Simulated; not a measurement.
Reactions of C2H9SbSi (`[CH3][Sb]([CH3])[SiH3]`).

Gas-phase electronic energies from the program, PBE0-D4/def2-TZVP geometries. CCSD(T)/CBS is the MP2 limit (def2-TZVPP, def2-QZVPP) plus CCSD(T) − MP2 in def2-TZVPP, frozen cores. This one scheme is used for every species. Elements past krypton have def2 core potentials. For Ge, Sb outer-core shells are correlated without core-valence functions, which leaves a few kJ/mol of doubt a bond. Scalar relativity is left out up to krypton. One conformer a species, not always the lowest.

Problem. Order these by ΔE at CCSD(T)/CBS, lowest first. (An estimate is asked.)
A. `[CH3][Sb]([CH3])[SiH3]` + `[NH2][GeH2][OH]` → `[OH][GeH2][NH][SiH3]` + `[CH3][SbH][CH3]`
B. `[CH3][Sb]([CH3])[SiH3]` + `CC(=N)O` → `C/C(O)=N\[SiH3]` + `[CH3][SbH][CH3]`
C. `[CH3][Sb]([CH3])[SiH3]` + `CB(O)O` → `COB(C)O` + `[CH3][SbH][SiH3]`
D. `[CH3][Sb]([CH3])[SiH3]` + `FB(S)Cl` → `CSB(F)Cl` + `[CH3][SbH][SiH3]`
E. `[CH3][Sb]([CH3])[SiH3]` + `N[SiH](O)S` → `CS[SiH](N)O` + `[CH3][SbH][SiH3]`
F. `[CH3][Sb]([CH3])[SiH3]` + `B[SiH2]Cl` → `[BH2][Sb]([CH3])[CH3]` + `[SiH3][SiH2]Cl`
G. `[CH3][Sb]([CH3])[SiH3]` + `C[SiH2][AlH][OH]` → `C[SiH2][AlH][O][SiH3]` + `[CH3][SbH][CH3]`

Solution. G (-72.6 kJ/mol), A (-28.4 kJ/mol), B (-8.9 kJ/mol), F (+6.8 kJ/mol), D (+29.2 kJ/mol), E (+37.5 kJ/mol), C (+67.7 kJ/mol).

Largest T1 diagnostic: 0.014, for `[BH2][Sb]([CH3])[CH3]`.

Wall-clock times of runs on species here (5 to 14 atoms): PBE0-D4/def2-TZVPP single point (18 runs), 1.6 to 6.5 s each on 2 to 4 threads; CCSD(T)/def2-TZVPP single point (18 runs), 4.2 s to 9.3 min each on 2 to 4 threads, plus one NVIDIA H100 GPU for one of the runs. They ran on various AMD EPYC, Arm Neoverse and Intel Xeon processors (where recorded). Some hosts and some GPUs were shared, and the program was a development build.
